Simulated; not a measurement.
Polarisabilities and homonuclear dispersion coefficients (atomic units). Level of theory: non-relativistic Kohn-Sham, LB94 model potential, spin-unpolarised, spherical densities, point nucleus (a radial shooting solver on a logarithmic mesh with Libxc functionals). Response by self-consistent Sternheimer equations with the Hartree and adiabatic LDA kernel. For heavy and open-shell atoms this level of theory can miss by tens of per cent. "Uncoupled" leaves out the induced potential. Quadrupole and octupole values are given only where no p, d or f shell is open. The Sternheimer factor gamma scales a distant field gradient at the nucleus by 1 - gamma.

| species | configuration | alpha1 (bohr^3) | alpha1, uncoupled | alpha2 (bohr^5) | alpha3 (bohr^7) | C6 | C8 | Sternheimer gamma | recommended alpha1 |
|---|---|---|---|---|---|---|---|---|---|
| Ho | [Xe] 4f11 6s2 | 144.2 | 264.1 | - | - | 2038 | - | - | 165 +/- 10 |
| Sg+ | [Rn] 5f14 6d3 7s2 | 57.33 | 117.2 | - | - | 621.5 | - | - | - |
| H | 1s1 | 6.112 | 6.186 | 26.75 | 276.6 | 10.06 | 248.6 | 0.382 | 4.50711 +/- 3e-05 |
| Pt | [Xe] 4f14 5d9 6s1 | 40.77 | 72.40 | - | - | 350.2 | - | - | 48 +/- 4 |
| Tm3+ | [Xe] 4f12 | 4.639 | 8.574 | - | - | 24.24 | - | - | - |
| Zr | [Kr] 4d2 5s2 | 98.35 | 194.4 | - | - | 1242 | - | - | 112 +/- 13 |
| Cl+ | [Ne] 3s2 3p4 | 8.859 | 14.09 | - | - | 42.12 | - | - | - |
| I | [Kr] 4d10 5s2 5p5 | 31.76 | 52.43 | - | - | 339.7 | - | - | 32.9 +/- 1.3 |

Recommended values: Schwerdtfeger and Nagle, table of static dipole polarisabilities (2023 update), measured or computed.

Beside tabulated values, note that relativity, absent from the non-relativistic runs, is large for the heavy elements, and spin-unpolarised runs miss the spin-polarisation part of the exchange energy of open shells.

Time and hardware: 8 timed runs behind this took 0.05 to 1 s of wall time each (median 0.56 s), on one thread (processor not recorded).
